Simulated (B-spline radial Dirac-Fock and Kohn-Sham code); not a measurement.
**Electron momentum distribution of Es⁹⁰⁺: Compton profiles**

System: einsteinium as Es⁹⁰⁺ in the configuration [He] 2s2 2p5.

The computed values come from a B-spline atomic structure program: the impulse approximation on configuration-average Dirac-Fock orbitals. pz is in atomic units of momentum; subshell profiles are per electron, for a selection of subshells; open shells are spread over both j values by their weights.

```
 pz   J total  J 1s1/2   J 2s1/2   J 2p1/2   J 2p3/2
 10    0.1128  0.00643    0.0186    0.0110    0.0134
 15    0.1009  0.00625    0.0141    0.0107    0.0127
 20   0.08662  0.00602   0.00971    0.0100    0.0115
 30   0.05814  0.00544   0.00366   0.00793   0.00802
 40   0.03696  0.00475   0.00124   0.00552   0.00474
 60   0.01609  0.00338  0.000567   0.00223   0.00135
100  0.004849  0.00151  0.000393  0.000375  0.000123
```

Question: What is the peak value J(0), and which subshell contributes most to it?

Answer: J(0) = 0.1234. The 2s1/2 subshell gives the largest part, 38 %.

Mean momentum ⟨p⟩ by subshell (a.u.): 1s1/2 130, 2s1/2 46.8, 2p1/2 60.0, 2p3/2 46.2.
